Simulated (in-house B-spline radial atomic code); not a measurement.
Radial electron density of Es8+, [Rn] 5f5. Computed with a B-spline radial code for spherical atoms: scalar-relativistic (X2C) TPSSh, spin-polarised, spherical fractional occupations, exact exchange averaged over the configuration, Fermi nucleus of rms radius 5.85048 fm.

One-electron X2C: radii and densities carry no picture-change correction, so inner-shell <1/r> comes out high (for 1s by about 2 % at Z = 33, 5 % at 54, 10 % at 75, 30 % at 118) and <r> low.

Columns: r (bohr), 4πr²n(r) (electrons per bohr), bar.

```
0.000202    10.16 ##
 0.00025     13.1 ###
 0.00031    16.75 ####
0.000385     21.3 #####
0.000477    26.82 ######
0.000591    33.54 #######
0.000732    41.65 #########
0.000907    51.34 ###########
 0.00112    62.53 ##############
 0.00139     75.7 #################
 0.00173    90.64 ####################
 0.00214    106.3 ########################
 0.00265    122.3 ###########################
 0.00329    137.7 ###############################
 0.00407    150.2 #################################
 0.00505    158.5 ###################################
 0.00626    160.5 ####################################
 0.00775    155.7 ###################################
 0.00961    145.3 ################################
  0.0119    133.5 ##############################
  0.0148      127 ############################
  0.0183    132.8 #############################
  0.0227    153.1 ##################################
  0.0281    180.4 ########################################
  0.0348    198.5 ############################################
  0.0431    193.5 ###########################################
  0.0535    170.1 ######################################
  0.0663    155.8 ###################################
  0.0821    170.5 ######################################
   0.102    193.1 ###########################################
   0.126    180.5 ########################################
   0.156    138.9 ###############################
   0.194    123.4 ###########################
    0.24    141.4 ###############################
   0.298    133.9 ##############################
   0.369    88.57 ####################
   0.457    56.01 ############
   0.566     49.9 ###########
   0.702    42.51 #########
    0.87    28.74 ######
    1.08    18.94 ####
    1.34    12.28 ###
    1.66    5.927 #
    2.05    1.762 
    2.54    0.276 
    3.15  0.02042 
    3.91 0.0005392 
    4.84 7.016e-06
```

On this grid the curve has 4 maxima, near 0.00626, 0.0348, 0.102, 0.24 bohr.

The 6p up radial function P(r) = rR(r), positive near the nucleus:

```csv
r (bohr),P
0.00031,0.00127
0.000477,0.002202
0.000732,0.003832
0.00112,0.006726
0.00173,0.0121
0.00265,0.02167
0.00407,0.03882
0.00626,0.06823
0.00961,0.1141
0.0148,0.1744
0.0227,0.2221
0.0348,0.1901
0.0663,-0.1397
0.102,-0.2953
0.156,0.03257
0.24,0.4119
0.369,-0.1344
0.566,-0.5724
0.87,0.4063
1.34,1.046
2.05,0.4793
3.15,0.05355
```

The run behind this took 1.5 s on one thread (processor not recorded).
